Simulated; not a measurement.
Kinetic energies: the exact non-interacting value of the Kohn-Sham orbitals and orbital-free approximations, in hartree. Species: Am [Rn] 5f7 7s2; Cd+ [Kr] 4d10 5s1. Calculated with a radial shooting solver on a logarithmic mesh with Libxc functionals: non-relativistic Kohn-Sham, exchange-only B88, spin-polarised, spherical densities, point nucleus. Every spin shell is full or empty, so the densities are truly spherical. Functionals are evaluated on that one density, not self-consistently.

\begin{tabular}{lrr}
functional & Am & Cd+ \\ \hline
exact & 27696.1 & 5464.91 \\
Thomas-Fermi & 26491 & 5172.4 \\
von Weizsacker & 9252.4 & 2301.4 \\
APBEK & 27713 & 5472.1 \\
Perdew 92 & 27521 & 5428.6 \\
Pearson & 27482 & 5414.4 \\
LKT & 31831 & 6530.1 \\
PG1 & 30914 & 6302.4 \\
DePristo-Kress & 27644 & 5460.4 \\
Ernzerhof & 27571 & 5443.7 \\
\end{tabular}

Time and hardware: of two timed runs behind this, the shorter needed 0.31 s of wall time and the longer 0.49 s, on one thread (processor not recorded).
